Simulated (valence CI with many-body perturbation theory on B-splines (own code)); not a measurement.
# Which ion has this spectrum?

A relativistic CI+MBPT calculation for an atom or ion with 71 electrons gives these levels (cm⁻¹):

```tsv
J	Parity	E	g
3/2	even	0	0.76
5/2	even	427395	1.06
3/2	even	441877	1.15
9/2	even	458083	1.03
1/2	even	458200	1.77
7/2	even	459313	1.03
5/2	even	527329	1.20
7/2	even	879896	1.15
9/2	even	896376	1.13
3/2	even	906777	1.10
1/2	even	915465	1.56
5/2	even	915772	1.34
11/2	even	923425	1.09
7/2	even	945536	1.08
```

The energies are calculated, and their last digits are not significant.

**Question.** Which is it?
A. Ts46+
B. Mc44+
C. Og47+
D. Lv45+

**Answer.** C. Og47+, ground level (5d3/2^3) J=3/2.

Timing: the calculation behind this needed 74 s (wall time) on one thread of AMD EPYC 7R43 (Zen 3). The host was shared, so the time is rough.
